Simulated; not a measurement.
Values are calculated unless marked as measured or tabulated.
Neutral einsteinium: order these configurations by energy. Code: a radial shooting solver on a logarithmic mesh with Libxc functionals. Model: non-relativistic Kohn-Sham, PBE, spin-polarised, spherical densities, point nucleus. Open shells are filled with parallel spins first. [Rn] 5f10 6d1 7s2; [Rn] 5f10 7s2 7p1; [Rn] 5f11 6d1 7s1; [Rn] 5f11 7s1 7p1; [Rn] 5f11 7s2; [Rn] 5f12 6d1; [Rn] 5f12 7p1; [Rn] 5f12 7s1.

Answer. From the lowest, in eV above it: [Rn] 5f12 7s1 0.000; [Rn] 5f12 7p1 1.446; [Rn] 5f12 6d1 1.884; [Rn] 5f11 7s2 6.059; [Rn] 5f11 6d1 7s1 6.742; [Rn] 5f11 7s1 7p1 7.591; [Rn] 5f10 6d1 7s2 17.371; [Rn] 5f10 7s2 7p1 20.273.

Run times: 8 timed runs behind this took 0.36 to 5.6 s of wall time each (median 0.41 s), on one thread (processor not recorded).
